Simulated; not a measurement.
The numbers below are computed, except where a source is named.
N1.25+, 5.75 electrons, occupied as [He] 2s2 2p(up 1.5, down 0.25) (fractional occupations, a model configuration). Level of theory: scalar-relativistic Kohn-Sham, PBE, spin-polarised, spherical densities, finite nucleus; Fermi nuclear charge, rms radius 2.5582 fm (a radial shooting solver on a logarithmic mesh with Libxc functionals).

X-ray form factor f0, the Fourier transform of the density (f0(0) = 5.75):

sin(theta)/lambda (1/angstrom),f0 (electrons)
0.05,5.623
0.1,5.270
0.15,4.764
0.2,4.195
0.25,3.637
0.3,3.139
0.4,2.395
0.5,1.950
0.6,1.699
0.8,1.443
1,1.266
1.25,1.050
1.5,0.846
2,0.528

Run time: the run behind this took 0.09 s (wall time) on one thread (processor not recorded).
